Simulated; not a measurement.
Species: Th I. Configuration: [Rn] 6d2 7s2.

Method: Dirac Kohn-Sham, LDA (Slater exchange, Perdew-Wang correlation), spin-unpolarised, spherical densities, point nucleus; open shells are shared between the two j in proportion to 2j + 1; speed of light set to 685.18 atomic units (5 times the physical value, a model run); computed with a radial shooting solver on a logarithmic mesh with Libxc functionals.

Energy parts (eV):
part                       energy
total                  -664570.47
kinetic                 668151.02
electron-nucleus      -1580014.69
Hartree                 258472.53
exchange-correlation    -11179.34

Orbitals (lengths in bohr, moments of r in powers of bohr):
orbital  occ.  eigenvalue (eV)      <r^2>
1s1/2       2        -96334.65  0.0003738
2s1/2       2        -16668.34   0.005742
2p1/2       2        -16115.19   0.004209
2p3/2       4        -16013.64   0.004256
3s1/2       2        -4167.455    0.03482
3p1/2       2        -3898.118    0.03178
3p3/2       4        -3875.296    0.03201
3d3/2       4        -3373.000    0.02427
3d5/2       6        -3366.736    0.02433
4s1/2       2        -1036.509     0.1584
4p1/2       2        -913.5167     0.1594
4p3/2       4        -907.7141     0.1604
4d3/2       4        -679.4646     0.1605
4d5/2       6        -678.0203     0.1608
4f5/2       6        -363.4408     0.1550
4f7/2       8        -363.0347     0.1552
5s1/2       2        -227.1792     0.6825
5p1/2       2        -180.4768     0.7496
5p3/2       4        -179.1290     0.7546
5d3/2       4         -98.5364     0.9608
5d5/2       6         -98.2631     0.9631
6s1/2       2         -36.5682      3.295
6p1/2       2         -23.2234      4.169
6p3/2       4         -22.9913      4.202
6d3/2     0.8          -4.6605      9.688
6d5/2     1.2          -4.6355      9.727
7s1/2       2          -3.7216      23.43

The highest occupied level is 7s1/2 at -3.722 eV. The density falls to 0.001 e/bohr^3 at r = 5.61 bohr.

The run behind this took 0.19 s (wall time) on one thread (processor not recorded).
